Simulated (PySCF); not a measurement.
Tl, doublet (core potentials on Tl).

PySCF was given this input:
```python
from pyscf import gto, scf

mol = gto.M(
    atom='''
Tl    0.000000    0.000000    0.000000
''',
    basis='lanl2dz',
    ecp={'Tl': 'lanl2dz'},
    charge=0,
    spin=1,
    verbose=4,
)

mf = scf.UHF(mol)
mf = mf.density_fit(auxbasis='def2-universal-jkfit')
mf.kernel()
mf.analyze()
```

Question: What does this run give for the HOMO energy, total energy?

Answer: 
```json
{
 "HOMO energy": "-4.72 eV",
 "total_energy": "-50.1309 Eh"
}
```

These values belong to the state on which the SCF converged, which isn't shown to be the lowest.
